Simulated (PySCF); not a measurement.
Job file and geometry (Å, from GFN2-xTB) of an NMR shielding run on SMILES [SiH3]S[C@@H]1CCCCO1, C$_{5}$H$_{12}$OSSi, GIAO PBE0/pcSseg-1 NMR shielding, non-relativistic, gas phase in PySCF 2.14.0, density-fitted response routines; density fitting, a coarse starting grid and PySCF grid level 2 are the driver's defaults:

```
{"job": {"kind": "nmr", "xc": "PBE0", "basis": "pcSseg-1"}, "charge": 0, "multiplicity": 1}
Si     2.694529     1.147463     0.093587
S      2.136037    -0.166892    -1.520234
C      0.568396    -0.683498    -0.766990
C     -0.606115     0.106882    -1.334605
C     -1.876829    -0.219769    -0.551534
C     -1.622436     0.019404     0.935463
C     -0.407566    -0.796442     1.370251
O      0.738512    -0.469179     0.611180
H      3.833390     1.831505    -0.507002
H      3.096170     0.384621     1.262119
H      1.615078     2.098275     0.325829
H      0.438492    -1.757862    -0.971602
H     -0.381448     1.172331    -1.248932
H     -0.718587    -0.135276    -2.391760
H     -2.145597    -1.267029    -0.713712
H     -2.702846     0.400718    -0.902716
H     -1.419683     1.078592     1.107362
H     -2.488113    -0.269885     1.532168
H     -0.619053    -1.871035     1.259742
H     -0.137480    -0.592244     2.408351
```

Problem. What does the program print?

Solution. 
```
coarse grid: 17208 points
cycle   1  E = -959.9004229350  dE =  9.463e-01  |g| = 5.625e-01  |ddm| = 3.979e+00
cycle   2  E = -959.8599340772  dE =  4.049e-02  |g| = 7.548e-01  |ddm| = 1.156e+00
cycle   3  E = -959.9657192415  dE = -1.058e-01  |g| = 9.600e-02  |ddm| = 6.960e-01
cycle   4  E = -959.9672600262  dE = -1.541e-03  |g| = 3.766e-02  |ddm| = 1.205e-01
cycle   5  E = -959.9675810816  dE = -3.211e-04  |g| = 6.337e-03  |ddm| = 4.305e-02
cycle   6  E = -959.9675884870  dE = -7.405e-06  |g| = 2.356e-03  |ddm| = 7.808e-03
final grid: 155384 points
cycle   7  E = -960.0303981488  dE = -5.002e-05  |g| = 1.247e-02  |ddm| = 3.963e-02
cycle   8  E = -960.0303677220  dE =  3.043e-05  |g| = 1.788e-02  |ddm| = 2.317e-02
cycle   9  E = -960.0304289451  dE = -6.122e-05  |g| = 1.397e-03  |ddm| = 1.394e-02
cycle  10  E = -960.0304293262  dE = -3.811e-07  |g| = 3.625e-04  |ddm| = 1.716e-03
cycle  11  E = -960.0304293563  dE = -3.014e-08  |g| = 6.409e-05  |ddm| = 4.836e-04
cycle  12  E = -960.0304293571  dE = -7.576e-10  |g| = 2.882e-05  |ddm| = 1.049e-04
converged SCF energy = -960.0304293571

GIAO shielding tensors (ppm)
atom      isotropic    diamagn.    paramagn.     s11        s22        s33       span
  0 Si     418.010     878.452    -460.441    369.882    429.240    454.909     85.027
  1 S      592.179    1057.833    -465.654    365.403    486.569    924.566    559.163
  2 C      106.032     245.686    -139.654     85.251     97.737    135.107     49.855
  3 C      147.055     250.054    -102.999    137.745    142.546    160.875     23.130
  4 C      159.970     248.237     -88.267    156.041    160.358    163.510      7.468
  5 C      158.180     249.077     -90.896    149.646    156.451    168.443     18.797
  6 C      114.570     243.302    -128.731     89.325    100.873    153.513     64.188
  7 O      254.795     400.414    -145.618    221.181    239.653    303.551     82.370
  8 H       27.533      27.916      -0.383     23.991     24.926     33.682      9.691
  9 H       27.180      29.302      -2.122     23.031     25.473     33.036     10.005
 10 H       27.093      29.811      -2.719     23.007     26.469     31.802      8.795
 11 H       27.225      31.490      -4.265     23.554     27.083     31.039      7.485
 12 H       29.936      32.101      -2.165     26.094     30.845     32.869      6.775
 13 H       30.076      31.268      -1.192     24.938     29.768     35.522     10.584
 14 H       30.305      30.951      -0.646     26.627     28.119     36.169      9.542
 15 H       29.861      29.655       0.206     25.048     27.270     37.265     12.217
 16 H       30.078      31.229      -1.151     27.141     27.827     35.266      8.125
 17 H       30.419      29.475       0.944     25.982     27.539     37.735     11.753
 18 H       28.140      30.170      -2.030     22.977     27.350     34.092     11.115
 19 H       27.574      29.732      -2.158     22.654     26.937     33.133     10.479
```

Problem. Turn these shieldings into chemical shifts. References, each an isolated molecule treated in the same way: 29Si (σref 349.16), 13C (σref 186.93), 1H (σref 31.72) vs TMS; 33S (σref 503.73) against CS2; 17O (σref 336.08) vs H2O.

Solution. Averaging equivalent atoms: Si 0: -68.9; S 1: -88; C 2: 80.9; C 6: 72.4; C 3: 39.9; C 5: 28.7; C 4: 27.0; O 7: 81.3; H 11: 4.49; H 8/9/10: 4.45; H 19: 4.14; H 18: 3.58; H 15: 1.86; H 12: 1.78; H 13: 1.64; H 16: 1.64; H 14: 1.41; H 17: 1.30 ppm. Experimental scales use liquid or dissolved standards, which lie at an offset from isolated H2O (liquid H2O: subtract about 36 ppm).

Size and cost of the density-fitted run: 210 basis functions, 36 s wall time on 1 thread of an Arm Neoverse V1, shared host.
